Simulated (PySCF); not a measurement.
Can point charges reproduce the dipole moment of `CC(C)[Si@H](N)C(N)=O`?

Coordinates (GFN2-xTB, Å) and charges (e) from the PBE0/pcSseg-1 density (PySCF):

```json
{"atom": "C1", "x": "-1.996", "y": "-1.033", "z": "-0.271", "Mulliken": "-0.2394", "IAO": "-0.4144", "Hirshfeld": "-0.1190", "ESP-fitted": "-0.6541"}
{"atom": "C2", "x": "-1.230", "y": "0.181", "z": "0.250", "Mulliken": "-0.6299", "IAO": "-0.3637", "Hirshfeld": "-0.1046", "ESP-fitted": "+0.3006"}
{"atom": "C3", "x": "-0.963", "y": "1.158", "z": "-0.894", "Mulliken": "-0.2389", "IAO": "-0.4129", "Hirshfeld": "-0.1230", "ESP-fitted": "-0.4742"}
{"atom": "Si4", "x": "0.387", "y": "-0.371", "z": "1.110", "Mulliken": "+0.9383", "IAO": "+0.9635", "Hirshfeld": "+0.3876", "ESP-fitted": "+0.3865"}
{"atom": "N5", "x": "1.155", "y": "1.068", "z": "1.702", "Mulliken": "-0.6635", "IAO": "-0.8466", "Hirshfeld": "-0.3099", "ESP-fitted": "-1.0453"}
{"atom": "C6", "x": "1.586", "y": "-1.060", "z": "-0.223", "Mulliken": "+0.1202", "IAO": "+0.1793", "Hirshfeld": "+0.0776", "ESP-fitted": "+0.6573"}
{"atom": "N7", "x": "2.408", "y": "-0.162", "z": "-0.811", "Mulliken": "-0.3715", "IAO": "-0.5011", "Hirshfeld": "-0.1716", "ESP-fitted": "-0.8533"}
{"atom": "O8", "x": "1.587", "y": "-2.232", "z": "-0.552", "Mulliken": "-0.4310", "IAO": "-0.4957", "Hirshfeld": "-0.3019", "ESP-fitted": "-0.5855"}
{"atom": "H9", "x": "-2.913", "y": "-0.726", "z": "-0.773", "Mulliken": "+0.1126", "IAO": "+0.1353", "Hirshfeld": "+0.0387", "ESP-fitted": "+0.1699"}
{"atom": "H10", "x": "-1.386", "y": "-1.589", "z": "-0.980", "Mulliken": "+0.1264", "IAO": "+0.1443", "Hirshfeld": "+0.0390", "ESP-fitted": "+0.1728"}
{"atom": "H11", "x": "-2.261", "y": "-1.704", "z": "0.543", "Mulliken": "+0.1198", "IAO": "+0.1397", "Hirshfeld": "+0.0394", "ESP-fitted": "+0.1402"}
{"atom": "H12", "x": "-1.866", "y": "0.691", "z": "0.982", "Mulliken": "+0.1341", "IAO": "+0.1313", "Hirshfeld": "+0.0332", "ESP-fitted": "+0.0173"}
{"atom": "H13", "x": "-0.369", "y": "0.678", "z": "-1.669", "Mulliken": "+0.1150", "IAO": "+0.1361", "Hirshfeld": "+0.0330", "ESP-fitted": "+0.1127"}
{"atom": "H14", "x": "-0.427", "y": "2.036", "z": "-0.541", "Mulliken": "+0.1128", "IAO": "+0.1367", "Hirshfeld": "+0.0321", "ESP-fitted": "+0.1042"}
{"atom": "H15", "x": "-1.900", "y": "1.486", "z": "-1.342", "Mulliken": "+0.1122", "IAO": "+0.1365", "Hirshfeld": "+0.0384", "ESP-fitted": "+0.1201"}
{"atom": "H16", "x": "0.108", "y": "-1.433", "z": "2.085", "Mulliken": "-0.0792", "IAO": "-0.1459", "Hirshfeld": "-0.0829", "ESP-fitted": "-0.1130"}
{"atom": "H17", "x": "2.062", "y": "0.973", "z": "2.134", "Mulliken": "+0.1893", "IAO": "+0.2604", "Hirshfeld": "+0.1156", "ESP-fitted": "+0.3980"}
{"atom": "H18", "x": "0.595", "y": "1.702", "z": "2.252", "Mulliken": "+0.1906", "IAO": "+0.2615", "Hirshfeld": "+0.1176", "ESP-fitted": "+0.3937"}
{"atom": "H19", "x": "3.033", "y": "-0.457", "z": "-1.546", "Mulliken": "+0.1811", "IAO": "+0.2757", "Hirshfeld": "+0.1364", "ESP-fitted": "+0.3891"}
{"atom": "H20", "x": "2.384", "y": "0.805", "z": "-0.543", "Mulliken": "+0.2011", "IAO": "+0.2798", "Hirshfeld": "+0.1246", "ESP-fitted": "+0.3631"}
```

Compute μ = Σ q r for each scheme (1 e·Å = 4.803 D) and compare with the dipole of the full density.

The full density gives (0.42, 4.03, 1.36) D, 4.28 D in size; dipole vectors point from the negative to the positive end.

```csv
scheme,μx,μy,μz,size (D),share of the full size (%),angle to the full dipole (°)
Mulliken,-0.54,2.29,1.95,3.06,72,27
IAO,0.07,3.49,1.90,3.97,93,11
Hirshfeld,0.49,2.82,1.10,3.06,72,4
ESP-fitted,0.40,4.07,1.36,4.30,101,0
```

Which set comes closest?

Length of the difference vector: ESP-fitted 0.04 D, IAO 0.84 D, Hirshfeld 1.24 D, Mulliken 2.07 D. Closest: ESP-fitted. The schemes that divide the density aren't constrained to reproduce the dipole.

What is left for the Hirshfeld atoms' own dipoles?

The shares of the density sum to the whole, so what Σ q r misses lies in dipoles about the nuclei. The atomic dipoles sum to (0.42, 4.03, 1.36) − (0.49, 2.82, 1.10) = (-0.07, 1.21, 0.26) D, 1.24 D in size.

With the origin at the mean of the coordinates, (0.000, 0.001, 0.046) Å, which are the largest single terms, by size, of the Hirshfeld dipole along the direction of the full one?

O8 +3.10, N5 -2.45, H18 +1.34, H17 +0.99, C1 +0.73 D; all 20 atoms together +3.05 D. The single terms depend on the origin, their sum doesn't.

Give the size of the full dipole in other units.

4.28 D = 1.682 au = 0.890 e·Å = 14.26 × 10⁻³⁰ C·m.

Geometry: GFN2-xTB, one conformer, isolated molecule.

Shape of the structure used: `[CH3:1][CH:2]([CH3:3])[Si@H:4]([NH2:5])[C:6]([NH2:7])=[O:8]`: C1–C2–Si4–N5 -178°, C2–Si4–C6–N7 89°, H–N5–Si4–C2 -176°, H–N5–Si4–C2 51°, H–N7–C6–Si4 -177°, H–N7–C6–Si4 1°.

Timing: the PBE0/pcSseg-1 NMR shielding run behind this (20 atoms in its input) took 20 s of wall time on one thread of AMD EPYC 9B45, with a peak memory of 0.85 GiB. The host was shared with other jobs, which can slow a run.
